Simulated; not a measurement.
Reactions of CH₆F₂Si₂, SMILES `F[SiH2]C(F)[SiH3]`.

Calculated with an electronic-structure code (gas phase, PBE0-D4/def2-TZVP geometries, no zero-point term in ΔE). CBS: MP2 limit from def2 TZ/QZ plus the TZ coupled-cluster correction, frozen cores. This one scheme is used for every species. Functionals use def2-TZVPP. For Ga outer-core shells are correlated without core-valence functions, which leaves a few kJ/mol of doubt a bond. Scalar relativity is left out up to krypton. One conformer a species, not always the lowest.

| reaction | MP2/CBS(def2) (eV) | B2PLYP (eV) | CCSD(T)/CBS(def2) (eV) |
| --- | --- | --- | --- |
| `F[SiH2]C(F)[SiH3]` + `[SiH3]C#CS` → `[SiH3]C#CS[SiH3]` + `FC[SiH2]F` | -0.84 | -0.77 | -0.76 |
| `F[SiH2]C(F)[SiH3]` + `CBCl` → `CB([SiH3])Cl` + `FC[SiH2]F` | 0.11 | 0.08 | 0.07 |
| `F[SiH2]C(F)[SiH3]` + `N[SiH3]` → `F[SiH2]N[SiH3]` + `FC[SiH3]` | -0.99 | -0.97 | -0.96 |
| `F[SiH2]C(F)[SiH3]` → `FC[SiH2]F` + `[SiH2]` | 2.51 | 2.25 | 2.32 |
| `F[SiH2]C(F)[SiH3]` + `[O]1[SiH2][S][GaH]1` → `[SiH3][Ga]1[O][SiH2][S]1` + `FC[SiH2]F` | -0.44 | -0.46 | -0.47 |
| `F[SiH2]C(F)[SiH3]` + `CC(F)Cl` → `FC(Cl)C[SiH3]` + `FC[SiH2]F` | -0.04 | -0.02 | -0.02 |
| `F[SiH2]C(F)[SiH3]` + `B[SiH2]N` → `B[SiH2]N[SiH2]F` + `FC[SiH3]` | -0.94 | -0.89 | -0.90 |

Largest T1 diagnostic: 0.015, for `[SiH3][Ga]1[O][SiH2][S]1`.

Wall times of runs on species here: PBE0-D4/def2-TZVP vibrational analysis (13 runs), 0.9 s to 7.9 min each. They ran on 2 to 4 threads of various AMD EPYC and Arm Neoverse processors (where recorded), plus one NVIDIA H100 GPU for 2 of the runs. Some shared hosts and GPUs; development build.
